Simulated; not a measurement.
Ionisation of neutral nobelium, [Rn] 5f14 7s2, to [Rn] 5f14 7s1 as the strength of local exchange is varied. Method: Dirac Kohn-Sham, Slater X-alpha exchange (alpha = 2/3 is LDA exchange), no correlation, spin-unpolarised, spherical densities, finite nucleus; Fermi nuclear charge, rms radius 5.9 fm (estimated from 0.836 A^(1/3) + 0.57 fm); computed with a radial shooting solver on a logarithmic mesh with Libxc functionals.

alpha	E(No) (hartree)	exchange (hartree)	IE (eV)	-e of the level emptied (eV)	<r> of it (bohr)
0.561	-36643.1873	-465.1865	5.690	2.985 (7s1/2)	3.937
0.667	-36731.1982	-554.5255	6.242	3.476 (7s1/2)	3.818
0.67	-36733.6925	-557.0605	6.258	3.490 (7s1/2)	3.815
0.725	-36779.4521	-603.6009	6.557	3.761 (7s1/2)	3.756
0.762	-36810.2705	-634.9783	6.763	3.948 (7s1/2)	3.717
0.763	-36811.1038	-635.8271	6.768	3.953 (7s1/2)	3.716
0.896	-36922.1155	-749.0764	7.536	4.659 (7s1/2)	3.584
0.966	-36980.6867	-808.9665	7.957	5.051 (7s1/2)	3.518

NIST Atomic Spectra Database: 6.626 eV (measured). The Delta-SCF value meets it near alpha = 0.74. Spin polarisation and multiplet splitting are left out, so open shells lie too high by an amount that depends on their filling.

Beside tabulated values, note that spin-unpolarised runs miss the spin-polarisation part of the exchange energy of open shells.

Timing: 16 timed runs behind this took 0.17 to 0.28 s of wall time each (median 0.18 s), on one thread (processor not recorded).
